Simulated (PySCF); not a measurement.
Isomers of C5H11ClSi2.

All values: PBE0/pcSseg-1 (PySCF) at GFN2-xTB geometries, gas phase, one conformer each.

(1) Rank by the highest Hirshfeld charge on any atom, lowest value first.
A. `[CH2:1]=[CH:2][Si@H:3]([Cl:4])[SiH2:5][CH:6]1[CH2:7][CH2:8]1` with C1–C2–Si3–Cl4 172°, C2–Si3–Si5–C6 -60°, Si3–Si5–C6–C7 -139°
B. `[SiH3:1][C:2]1=[CH:3][SiH2:4][C@H:5]1[CH2:6][CH2:7][Cl:8]` with Si4–C5–C6–C7 -71°, C5–C6–C7–Cl8 -64°
C. `[SiH3:1][CH2:2][C@@H:3]1[CH:4]=[C:5]1[SiH2:6][CH2:7][Cl:8]` with Si1–C2–C3–C4 150°, C4–C5–Si6–C7 -69°, C5–Si6–C7–Cl8 -59°
D. `[CH2:1]=[CH:2][CH2:3]/[CH:4]=[C:5](\[Cl:6])[SiH2:7][SiH3:8]` with C1–C2–C3–C4 -114°, C2–C3–C4–C5 -108°, C4–C5–Si7–Si8 -113°

(2) Rank by the lowest Hirshfeld charge on any atom, highest value first.
A. `[CH3:1][C:2]1=[CH:3][SiH2:4][C@H:5]1[CH2:6][SiH2:7][Cl:8]` with Si4–C5–C6–Si7 -76°, C5–C6–Si7–Cl8 178°
B. `[SiH3:1][C:2]1=[CH:3][SiH2:4][C@H:5]1[CH2:6][CH2:7][Cl:8]` with Si4–C5–C6–C7 -71°, C5–C6–C7–Cl8 -64°
C. `[CH2:1]=[CH:2][CH2:3]/[CH:4]=[C:5](\[Cl:6])[SiH2:7][SiH3:8]` with C1–C2–C3–C4 -114°, C2–C3–C4–C5 -108°, C4–C5–Si7–Si8 -113°

Results:

(1) D (+0.235 e), A (+0.275 e), B (+0.334 e), C (+0.349 e).

(2) C (-0.105 e), B (-0.142 e), A (-0.165 e).

All values together:

```csv
SMILES,μ (D),HOMO (eV),LUMO (eV),lowest IAO charge (e),highest IAO charge (e),lowest Hirshfeld charge (e),highest Hirshfeld charge (e)
CC1=C[SiH2][C@H]1C[SiH2]Cl,2.05,-7.41,-0.07,-0.542 (C),+0.809 (Si),-0.165 (C),+0.346 (Si)
C=CC/C=C(\Cl)[SiH2][SiH3],1.46,-7.28,-0.70,-0.323 (C),+0.465 (Si),-0.105 (C),+0.235 (Si)
[SiH3]C1=C[SiH2][C@H]1CCCl,1.89,-7.65,-0.72,-0.408 (C),+0.714 (Si),-0.142 (C),+0.334 (Si)
[SiH3]C[C@@H]1C=C1[SiH2]CCl,2.41,-7.32,-0.91,-0.547 (C),+0.777 (Si),-0.167 (C),+0.349 (Si)
C=C[Si@H](Cl)[SiH2]C1CC1,2.77,-7.65,-0.68,-0.418 (C),+0.653 (Si),-0.141 (C/Cl),+0.275 (Si)
```

Conformers: `[CH3:1][C:2]1=[CH:3][SiH2:4][C@H:5]1[CH2:6][SiH2:7][Cl:8]` with Si4–C5–C6–Si7 -76°, C5–C6–Si7–Cl8 178°; `[CH2:1]=[CH:2][CH2:3]/[CH:4]=[C:5](\[Cl:6])[SiH2:7][SiH3:8]` with C1–C2–C3–C4 -114°, C2–C3–C4–C5 -108°, C4–C5–Si7–Si8 -113°; `[SiH3:1][C:2]1=[CH:3][SiH2:4][C@H:5]1[CH2:6][CH2:7][Cl:8]` with Si4–C5–C6–C7 -71°, C5–C6–C7–Cl8 -64°; `[SiH3:1][CH2:2][C@@H:3]1[CH:4]=[C:5]1[SiH2:6][CH2:7][Cl:8]` with Si1–C2–C3–C4 150°, C4–C5–Si6–C7 -69°, C5–Si6–C7–Cl8 -59°; `[CH2:1]=[CH:2][Si@H:3]([Cl:4])[SiH2:5][CH:6]1[CH2:7][CH2:8]1` with C1–C2–Si3–Cl4 172°, C2–Si3–Si5–C6 -60°, Si3–Si5–C6–C7 -139°.

Cost: 5 timed runs behind this (PBE0/pcSseg-1 NMR shielding; inputs of 19 atoms) took 57 s to 2 min of wall time each (median 75 s), on one thread of various Arm Neoverse and Intel Xeon processors. The hosts were shared with other jobs.
